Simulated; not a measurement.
Minus the highest occupied eigenvalue as an estimate of the ionisation energy, Ge to Ge19+. The LB94 potential has the -1/r tail that LDA and GGA lack but no energy functional. Calculated with a radial shooting solver on a logarithmic mesh with Libxc functionals: scalar-relativistic Kohn-Sham, LB94 model potential, spin-polarised, spherical densities, finite nucleus; open shells are filled with parallel spins first; Fermi nuclear charge, rms radius 4.0742 fm.

species      configuration     HOMO  -e(HOMO) (eV)  <r> (bohr)  IE, NIST (eV)       kind
Ge       [Ar] 3d10 4s2 4p2    4p up          7.973        2.75          7.899       exp.
Ge+      [Ar] 3d10 4s2 4p1    4p up         16.302        2.45         15.935       exp.
Ge2+         [Ar] 3d10 4s2       4s         36.243        1.88         34.058       exp.
Ge3+         [Ar] 3d10 4s1    4s up         48.790        1.79         45.716       exp.
Ge4+             [Ar] 3d10       3d         90.496       0.714          90.50       exp.
Ge5+              [Ar] 3d9  3d down         116.99       0.683          115.9  semi-emp.
Ge6+              [Ar] 3d8  3d down         145.50       0.656            145     theory
Ge7+              [Ar] 3d7  3d down         175.89       0.632            176     theory
Ge8+              [Ar] 3d6  3d down         208.03       0.610            213     theory
Ge9+              [Ar] 3d5    3d up         248.93       0.586            252     theory
Ge10+             [Ar] 3d4    3d up         285.30       0.569            286     theory
Ge11+             [Ar] 3d3    3d up         323.30       0.552            326     theory
Ge12+             [Ar] 3d2    3d up         362.87       0.537            367     theory
Ge13+             [Ar] 3d1    3d up         403.92       0.523            407     theory
Ge14+                 [Ar]       3p         526.90       0.552            528  semi-emp.
Ge15+         [Ne] 3s2 3p5  3p down         567.34       0.543          567.3  semi-emp.
Ge16+         [Ne] 3s2 3p4  3p down         608.56       0.534            609  semi-emp.
Ge17+         [Ne] 3s2 3p3    3p up         656.95       0.528            663  semi-emp.
Ge18+         [Ne] 3s2 3p2    3p up         700.18       0.520            707  semi-emp.
Ge19+         [Ne] 3s2 3p1    3p up         744.12       0.512            744  semi-emp.

Reference values: NIST Atomic Spectra Database (exp. = measured, semi-emp. = semi-empirical, theory = theoretical value adopted there). Open shells are spherical and high-spin; term and fine-structure splittings are not resolved.

Cost: 20 timed runs behind this took 0.1 to 3.9 s of wall time each (median 0.13 s), on one thread (processor not recorded).
